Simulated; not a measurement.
C2H8FInOSi, SMILES `CO[SiH2][CH](F)[InH2]`. Total charge 0; spin multiplicity 1. In: def2 effective core potential.

| atom | x (Å) | y (Å) | z (Å) |
| --- | --- | --- | --- |
| C1 | 1.666 | 1.126 | -0.737 |
| O2 | 0.658 | 0.339 | -0.133 |
| Si3 | -0.906 | 0.873 | 0.196 |
| C4 | -1.642 | -0.720 | 0.811 |
| F5 | -1.778 | -0.757 | 2.206 |
| In6 | 0.018 | -2.038 | 0.117 |
| H7 | 1.374 | 1.424 | -1.749 |
| H8 | 1.864 | 2.022 | -0.142 |
| H9 | 2.580 | 0.534 | -0.792 |
| H10 | -0.835 | 1.992 | 1.172 |
| H11 | -1.490 | 1.346 | -1.090 |
| H12 | -2.609 | -0.967 | 0.365 |
| H13 | 0.002 | -2.537 | -1.536 |
| H14 | 1.098 | -2.636 | 1.313 |

(1) List the harmonic frequencies (cm⁻¹, unscaled) at PBE0-D4/def2-TZVP. (Best estimate.)

(2) Is this a minimum?

(3) Give the ideal-gas thermochemistry at 298.15 K and 1 bar (rigid rotor, harmonic oscillator; point group C1, symmetry number 1).

(4) Rotational constants (cm⁻¹)?

Answers

(1) The calculation gave: 43, 72, 101, 108, 172, 207, 241, 293, 317, 348, 513, 521, 574, 587, 715, 723, 749, 852, 904, 954, 1043, 1131, 1180, 1210, 1302, 1478, 1494, 1496, 1802, 1829, 2205, 2225, 3033, 3094, 3102, 3140.

(2) Yes, all 36 modes are real.

(3) Zero-point energy 237.8 kJ/mol; H(298) − E = 266.9 kJ/mol; entropy 423.6 J/(mol·K), of which translation 175.5, rotation 123.0, vibration 125.0; G(298) − E = 140.6 kJ/mol. Modes under 100 cm⁻¹ are hindered rotations or soft bends, so the harmonic entropy is rough.

(4) 0.06172, 0.04504, 0.02856.

Wall times of runs on this molecule (14 atoms): PBE0-D4/def2-TZVP relaxation, 47 s; PBE0-D4/def2-TZVP vibrational analysis, 2.7 min. They ran on one NVIDIA H100 GPU, with 2 threads of AMD EPYC 7R13. The hosts and some GPUs were shared with other jobs. The program was a development build.
